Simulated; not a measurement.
A first, cheap relaxation of CH$_{8}$FNSi$_{2}$, SMILES `C[SiH2]N[SiH2]F`.

```yaml
crystal:
  periodic: [false, false, false]
  atoms:
    - {symbol: C, position_ang: [-0.433900, 0.207600, 2.196200]}
    - {symbol: Si, position_ang: [0.186400, 0.507400, 0.483700]}
    - {symbol: N, position_ang: [-0.296900, -0.756600, -0.550500]}
    - {symbol: Si, position_ang: [0.534200, -0.556700, -2.055700]}
    - {symbol: F, position_ang: [-0.193700, -1.693700, -3.007900]}
    - {symbol: H, position_ang: [-0.205600, 1.095100, 2.844400]}
    - {symbol: H, position_ang: [-0.070600, -0.668300, 2.632900]}
    - {symbol: H, position_ang: [-1.536300, 0.204700, 2.168200]}
    - {symbol: H, position_ang: [-0.363500, 1.777600, -0.035100]}
    - {symbol: H, position_ang: [1.669200, 0.602600, 0.560700]}
    - {symbol: H, position_ang: [-1.278600, -0.765400, -0.651800]}
    - {symbol: H, position_ang: [0.137200, 0.768500, -2.594900]}
    - {symbol: H, position_ang: [1.872600, -0.757400, -1.975400]}
basis:
  gaussian: {orbitals: def2-SVP}
hamiltonian: {xc: pbe, dispersion: d4}
relax: {f_tol: 0.03, max_steps: 200}
```

```sh
$ dft run in.yaml --threads 4 --pin off --events-out ev --progress --plain --max-ram 10444MiB
```

Output, abridged:

```
Functional definition: PBE
mean field -21108.15382155 eV, -775.7103453212 hartree, gradient 4.6e-5 eV, S^2 0.000000; 0 other end points of the search recorded, 0 dependent functions left out
relax step   1: F+E_penalty+E_count = -21108.43961146 eV  Δ(F+E_penalty+E_count) = +0.000e0 eV  max|allowed force component| = 4.095e0 eV/Å  Δτ_max = 0.0000 Å  (27 SCF iters, accepted)
mean field -21108.76820985 eV, -775.7329236748 hartree, gradient 1.3e-5 eV, S^2 0.000000; 0 other end points of the search recorded, 0 dependent functions left out
relax step   2: F+E_penalty+E_count = -21109.04664150 eV  Δ(F+E_penalty+E_count) = -6.070e-1 eV  max|allowed force component| = 1.509e0 eV/Å  Δτ_max = 0.1946 Å  (28 SCF iters, accepted)
mean field -21108.90089326 eV, -775.7377997004 hartree, gradient 2.0e-5 eV, S^2 0.000000; 0 other end points of the search recorded, 0 dependent functions left out
relax step   3: F+E_penalty+E_count = -21109.17550642 eV  Δ(F+E_penalty+E_count) = -1.289e-1 eV  max|allowed force component| = 4.665e-1 eV/Å  Δτ_max = 0.2000 Å  (27 SCF iters, accepted)
mean field -21108.94288297 eV, -775.7393427937 hartree, gradient 9.6e-6 eV, S^2 0.000000; 0 other end points of the search recorded, 0 dependent functions left out
relax step   4: F+E_penalty+E_count = -21109.21561757 eV  Δ(F+E_penalty+E_count) = -4.011e-2 eV  max|allowed force component| = 1.637e-1 eV/Å  Δτ_max = 0.1940 Å  (27 SCF iters, accepted)
mean field -21108.96605994 eV, -775.7401945316 hartree, gradient 9.9e-6 eV, S^2 0.000000; 0 other end points of the search recorded, 0 dependent functions left out
relax step   5: F+E_penalty+E_count = -21109.23874487 eV  Δ(F+E_penalty+E_count) = -2.313e-2 eV  max|allowed force component| = 2.415e-1 eV/Å  Δτ_max = 0.1394 Å  (27 SCF iters, accepted)
mean field -21108.98836667 eV, -775.7410142890 hartree, gradient 1.3e-5 eV, S^2 0.000000; 0 other end points of the search recorded, 0 dependent functions left out
relax step   6: F+E_penalty+E_count = -21109.26141890 eV  Δ(F+E_penalty+E_count) = -2.267e-2 eV  max|allowed force component| = 3.841e-1 eV/Å  Δτ_max = 0.1662 Å  (27 SCF iters, accepted)
mean field -21109.01122229 eV, -775.7418542173 hartree, gradient 1.6e-5 eV, S^2 0.000000; 0 other end points of the search recorded, 0 dependent functions left out
relax step   7: F+E_penalty+E_count = -21109.28434488 eV  Δ(F+E_penalty+E_count) = -2.293e-2 eV  max|allowed force component| = 5.269e-1 eV/Å  Δτ_max = 0.1595 Å  (27 SCF iters, accepted)
mean field -21109.03399851 eV, -775.7426912279 hartree, gradient 2.3e-5 eV, S^2 0.000000; 0 other end points of the search recorded, 0 dependent functions left out
relax step   8: F+E_penalty+E_count = -21109.30755658 eV  Δ(F+E_penalty+E_count) = -2.321e-2 eV  max|allowed force component| = 6.335e-1 eV/Å  Δτ_max = 0.1950 Å  (27 SCF iters, accepted)
mean field -21109.05232190 eV, -775.7433646004 hartree, gradient 8.0e-6 eV, S^2 0.000000; 0 other end points of the search recorded, 0 dependent functions left out
relax step   9: F+E_penalty+E_count = -21109.32628834 eV  Δ(F+E_penalty+E_count) = -1.873e-2 eV  max|allowed force component| = 4.629e-1 eV/Å  Δτ_max = 0.0682 Å  (29 SCF iters, accepted)
mean field -21109.08387030 eV, -775.7445239827 hartree, gradient 5.5e-6 eV, S^2 0.000000; 0 other end points of the search recorded, 0 dependent functions left out
relax step  10: F+E_penalty+E_count = -21109.35817666 eV  Δ(F+E_penalty+E_count) = -3.189e-2 eV  max|allowed force component| = 2.143e-1 eV/Å  Δτ_max = 0.1973 Å  (28 SCF iters, accepted)
mean field -21109.09821438 eV, -775.7450511177 hartree, gradient 1.9e-5 eV, S^2 0.000000; 0 other end points of the search recorded, 0 dependent functions left out
relax step  11: F+E_penalty+E_count = -21109.37351133 eV  Δ(F+E_penalty+E_count) = -1.533e-2 eV  max|allowed force component| = 2.332e-1 eV/Å  Δτ_max = 0.1918 Å  (27 SCF iters, accepted)
mean field -21109.10609756 eV, -775.7453408194 hartree, gradient 1.0e-5 eV, S^2 0.000000; 0 other end points of the search recorded, 0 dependent functions left out
relax step  12: F+E_penalty+E_count = -21109.38186389 eV  Δ(F+E_penalty+E_count) = -8.353e-3 eV  max|allowed force component| = 4.406e-1 eV/Å  Δτ_max = 0.1966 Å  (28 SCF iters, accepted)
mean field -21109.11078605 eV, -775.7455131182 hartree, gradient 8.4e-6 eV, S^2 0.000000; 0 other end points of the search recorded, 0 dependent functions left out
relax step  13: F+E_penalty+E_count = -21109.38778654 eV  Δ(F+E_penalty+E_count) = -5.923e-3 eV  max|allowed force component| = 2.451e-1 eV/Å  Δτ_max = 0.0703 Å  (30 SCF iters, accepted)
mean field -21109.11352203 eV, -775.7456136637 hartree, gradient 7.7e-6 eV, S^2 0.000000; 0 other end points of the search recorded, 0 dependent functions left out
relax step  14: F+E_penalty+E_count = -21109.39088492 eV  Δ(F+E_penalty+E_count) = -3.098e-3 eV  max|allowed force component| = 2.969e-2 eV/Å  Δτ_max = 0.0581 Å  (29 SCF iters, accepted)
mean field -21109.11423960 eV, -775.7456400338 hartree, gradient 7.8e-6 eV, S^2 0.000000; 0 other end points of the search recorded, 0 dependent functions left out
relax step  15: F+E_penalty+E_count = -21109.39227082 eV  Δ(F+E_penalty+E_count) = -1.386e-3 eV  max|allowed force component| = 4.523e-2 eV/Å  Δτ_max = 0.0791 Å  (30 SCF iters, accepted)
mean field -21109.11401985 eV, -775.7456319582 hartree, gradient 7.8e-6 eV, S^2 0.000000; 0 other end points of the search recorded, 0 dependent functions left out
relax step  16: F+E_penalty+E_count = -21109.39278624 eV  Δ(F+E_penalty+E_count) = -5.154e-4 eV  max|allowed force component| = 5.832e-2 eV/Å  Δτ_max = 0.0768 Å  (30 SCF iters, accepted)
mean field -21109.11404508 eV, -775.7456328852 hartree, gradient 7.6e-6 eV, S^2 0.000000; 0 other end points of the search recorded, 0 dependent functions left out
relax step  17: F+E_penalty+E_count = -21109.39300846 eV  Δ(F+E_penalty+E_count) = -2.222e-4 eV  max|allowed force component| = 1.835e-2 eV/Å  Δτ_max = 0.0140 Å  (31 SCF iters, accepted)
mean field -21109.11404508 eV, -775.7456328852 hartree, gradient 8.5e-6 eV, S^2 0.000000; 1 other end points of the search recorded, 0 dependent functions left out
Total energy: -21109.39304988 eV, -775.7558861225 hartree
Atom 0 at    -0.446525    -0.102185     2.077875 Å, force     0.008026    -0.010539    -0.003184 eV/Å
Atom 1 at     0.168571     0.926787     0.623266 Å, force    -0.012585     0.003998     0.012770 eV/Å
Atom 2 at    -0.406982     0.326923    -0.936454 Å, force     0.018349    -0.011754    -0.014815 eV/Å
Atom 3 at     0.433862    -0.700386    -2.049115 Å, force    -0.012225    -0.001536     0.005345 eV/Å
Atom 4 at     0.331550    -2.291011    -1.638827 Å, force     0.001200     0.013486    -0.002749 eV/Å
Atom 5 at    -0.047457     0.288521     3.037134 Å, force    -0.000588    -0.000581    -0.008007 eV/Å
Atom 6 at    -0.124000    -1.157825     1.968348 Å, force    -0.003012     0.007313     0.004234 eV/Å
Atom 7 at    -1.554110    -0.086319     2.139416 Å, force     0.001112    -0.000023    -0.000568 eV/Å
Atom 8 at    -0.284443     2.354270     0.795932 Å, force     0.000845    -0.000016    -0.006059 eV/Å
Atom 9 at     1.670128     0.879971     0.545106 Å, force    -0.002513    -0.001864    -0.002418 eV/Å
Atom 10 at    -1.409190     0.445996    -1.121419 Å, force     0.003047     0.002427     0.004523 eV/Å
Atom 11 at    -0.199123    -0.571864    -3.402773 Å, force     0.003714     0.000693     0.009671 eV/Å
Atom 12 at     1.888220    -0.347479    -2.023690 Å, force    -0.005368    -0.001604     0.001256 eV/Å
Dipole moment:    -0.241577     0.228363     0.123690 e Å
```

It took 13 s on 4 threads of an INTEL XEON PLATINUM 8581C on a shared host, with 0.18 GiB of host memory at the peak.

Hardware used for the timed runs behind this: 4 threads of Intel Xeon Platinum 8581C. The machines were shared, and the program was a development build.
